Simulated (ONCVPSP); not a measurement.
# radium: one change to an ONCV potential, before and after

- Element: radium (Ra)
- Generator: ONCVPSP 4.0.1
- Type: optimised norm-conserving Vanderbilt (ONCV)
- Functional: PBE
- Relativity: scalar-relativistic
- Frozen core: [Xe] 4f14 5d10
- Valence charge: 10
- Reference configuration: 6s2 6p6 7s1.5 (charge +0.5)
- Partial waves: 6s+7s: rc 3.05 bohr, ncon 4, nbas 8, qcut 3.5 1/bohr, 2 projectors; 6p: rc 2.10 bohr, ncon 3, nbas 6, qcut 3.8 1/bohr, 1 projector; d scattering state at 0.16 Ha: rc 2.10 bohr, ncon 3, nbas 6, qcut 4.6 1/bohr, local
- Local potential: the d channel
- Core correction: Teter function, fcfact 4.5, rcfact 1.25

In the d channel the program set the typed energies aside and used 0.050 Ha.

Change: p: qcut 2.6.

Cutoffs: the cutoffs (Ha) at which the residual kinetic energy of the hardest occupied pseudo-wave falls to 1 and 0.1 mHa per electron; they do not see the model core or the augmentation charge, which bear on the density cutoff. Errors are all-electron minus pseudo energies relative to the spin-unpolarised reference configuration.

Q: How do hardness, ghosts and transferability respond?

A: The potential gets harder (11 Ha and 27 Ha → 22 Ha and 37 Ha); the errors of the 4 common tests hardly move; neither file shows a bound ghost.

| quantity | base | changed |
| --- | --- | --- |
| cutoff, loose | 11 Ha | 22 Ha |
| cutoff, tight | 27 Ha | 37 Ha |
| loose cutoff by channel | s 3.7 Ha, p 11 Ha | s 3.7 Ha, p 22 Ha |
| bound ghosts | none | none |
| GHOST(+) flags under 300 eV | none | none |
| error for 6s2 6p6 7s2, meV [ΔE -2.17 eV] | +0.3 | +0.3 |
| error for 6s2 6p6 7s1, meV [ΔE 3.28 eV] | -0.7 | -0.7 |
| error for 6s2 6p6 7s0, meV [ΔE 13.42 eV] | -5.1 | -4.6 |
| error for 6s2 6p6 6d1 7s0, meV [ΔE 4.91 eV] | -10 | -10 |
| s: phases at 3.10 bohr within 0.05 rad from the reference energy up to (Ha; the scan ends near 5) | 1.7 | 1.7 |
| p: phases at 2.14 bohr within 0.05 rad from the reference energy up to (Ha; the scan ends near 5) | 1.1 | 1.0 |
| d: phases at 2.14 bohr within 0.05 rad from the reference energy up to (Ha; the scan ends near 5) | 2.2 | 2.2 |
| rms error of d²Exc/dni dnj with the model core, mHa | 0.80 | 0.75 |

Run times: two timed runs behind this took 3.1 s of wall time each, on one thread (processor not recorded).
